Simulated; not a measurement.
The numbers below are computed, except where a source is named.
Dispersion coefficients C6 (hartree bohr^6) between ground-configuration atoms and ions, from the Casimir-Polder integral (3/pi) of alpha_A(iw) alpha_B(iw). Code: a radial shooting solver on a logarithmic mesh with Libxc functionals. Model: scalar-relativistic Kohn-Sham, LDA (Slater exchange, VWN5 correlation), spin-unpolarised, spherical densities, finite nucleus; Fermi nuclear charge, rms radius of each element as measured or else 0.836 A^(1/3) + 0.57 fm. Response by self-consistent Sternheimer equations with the Hartree and adiabatic LDA kernel, the relativistic mass of each level held fixed and spin-orbit coupling left out. For heavy and open-shell atoms this level of theory can miss by tens of per cent.

C6,Os+,Bi3+,C+,Hg+,Fm+
Os+,225.4,,,,
Bi3+,108.9,57.56,,,
C+,57.04,27.84,14.59,,
Hg+,174.3,87.75,44.36,137.3,
Fm+,290.0,135.0,72.19,220.2,385.0

Static polarisabilities (bohr^3): Os+ ([Xe] 4f14 5d6 6s1) 27.03, Bi3+ ([Hg]) 9.387, C+ ([He] 2s2 2p1) 6.027, Hg+ ([Xe] 4f14 5d10 6s1) 18.05, Fm+ ([Rn] 5f12 7s1) 44.97. The combination rule 2 Ca Cb / ((alpha_b/alpha_a) Ca + (alpha_a/alpha_b) Cb) gives 173.8 for Os+-Hg+, against 174.3 from the integral.

Timing: 5 timed runs behind this took 0.32 to 7.6 s of wall time each (median 1.8 s), on one thread (processor not recorded).
